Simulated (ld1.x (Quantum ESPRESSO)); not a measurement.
# Configuration tests for At (Z = 85) (TM)

| Quantity | Value |
| --- | --- |
| Element | At (Z = 85) |
| Generator | ld1.x (Quantum ESPRESSO) 7.5 |
| Type | norm-conserving Troullier–Martins (Kleinman–Bylander form) |
| Functional | LDA (PZ) |
| Relativity | scalar-relativistic |
| Frozen core | [Kr] 4d10 4f14 5s2 |
| Valence charge | 23 |
| Reference configuration | 5p6 5d10 6s1.75 6p5.25 |
| Partial waves | 6s (bound): rc 1.75 bohr; 5d (bound): rc 1.90 bohr; 5p (bound): rc 0.80 bohr |
| Local potential | the p channel |
| Core correction | Bessel-smoothed model core inside 0.65 bohr |

Occupied shells without a wave of their own: 6p. They enter only through the test configuration that unscreens the potential, and ld1.x also counts them in the model core charge.

Energies are relative to the spin-unpolarised reference configuration 5p6 5d10 6s1.75 6p5.25; without spin polarisation the order of configurations can differ from experiment. Spin-polarised rows fill each open shell by Hund’s rule, majority spin first. The frozen-core shift is the all-electron ΔE with the core orbitals held at their reference shape minus the fully relaxed ΔE.

ld1.x takes every shell without a wave as core, so the model core holds the 6p electrons as well and exchange and correlation see them twice. This cancels in the reference configuration, but the file is broken for other ones, and its errors say nothing about a proper core correction.

```tsv
valence configuration	charge	ΔE all-electron (eV)	error AE − PS (meV)	frozen-core shift (meV)
5p6 5d10 6s2 6p5	0	-3.213	-51	-0.2
5p6 5d10 6s2 6p4	+1	7.480	-420	+3.8
5p6 5d10 6s2 6p3	+2	26.441	-1090	+11
5p6 5d9 6s2 6p6	0	31.487	+134	+12
5p6 5d10 6s1 6p6	0	9.769	+154	+0.1
5p6 5d10 6s2 6p2	+3	54.396	-2088	+23
5p6 5d10 6s1 6p5	+1	21.120	-160	+4.3
5p6 5d10 6s1.75 6p5.25 (spin-polarised)	0	-0.111	-25	0.0
5p6 5d10 6s2 6p5 (spin-polarised)	0	-3.323	-79	-0.2
```

Levels in the configuration 5p6 5d10 6s1 6p5:

```json
{"level": "5p", "all-electron (eV)": "-127.632", "pseudo (eV)": "-127.667"}
{"level": "5d", "all-electron (eV)": "-50.304", "pseudo (eV)": "-50.406"}
{"level": "6s", "all-electron (eV)": "-29.196", "pseudo (eV)": "-29.382"}
{"level": "6p", "all-electron (eV)": "-15.399", "pseudo (eV)": "-15.842"}
```

A variational frozen-core shift is positive and of second order in the change. This column holds negative values, so the frozen-core run of ld1.x carries numerical noise or an error of first order here, and the column gives no more than the rough size of the effect.

Note: ghost state, extra bound levels that the all-electron valence spectrum of the same l lacks: s at -55.5 eV. A true bound ghost makes a file unfit for plane-wave use.

Time and hardware: the run behind this took 3 s on one thread (processor not recorded).
